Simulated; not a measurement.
Two isomers of C2H6GeS: A = `C=[C](S)[GeH3]`, B = `C[CH2][Ge][SH]`.

Calculated with an electronic-structure code (gas phase, PBE0-D4/def2-TZVP geometries, no zero-point term in ΔE). CCSD(T)/CBS adds triple-zeta CCSD(T) − MP2 to the extrapolated MP2 energy (def2 sets, frozen cores). Functionals use def2-TZVPP. B3LYP here is the variant with VWN-RPA as its local correlation; programs differ in this. For Ge outer-core shells are correlated without core-valence functions, which leaves a few kJ/mol of doubt a bond. Scalar relativity is left out up to krypton. One conformer a species, not always the lowest.

Q: Which is lower in electronic energy at CCSD(T)/CBS, and by how much? (An estimate is asked.)

A: The calculation gave: B, by 129.1 kJ/mol.

Q: Give E(B) − E(A) in kJ/mol with PBE-D4, CCSD(T)/def2-TZVPP, CCSD/def2-TZVPP, PBE0-D4, MP2/def2-TZVPP, B3LYP-D4, HF/def2-TZVPP. (An estimate is asked.)

A: Computed: PBE-D4 -140.9, CCSD(T)/def2-TZVPP -117.2, CCSD/def2-TZVPP -119.3, PBE0-D4 -137.9, MP2/def2-TZVPP -117.4, B3LYP-D4 -139.3, HF/def2-TZVPP -118.4. None reverses the order clearly.

Largest T1 diagnostic: 0.013.

Wall-clock times of runs on species here (10 atoms): PBE-D4/def2-TZVPP single point (2 runs), 1.4 to 2.4 s each; CCSD(T)/def2-TZVPP single point (2 runs), 31 s to 2.1 min each. They ran on 4 threads of Arm Neoverse V2 or Intel Xeon 6975P-C. The hosts were shared, so the times are rough. The program was a development build.
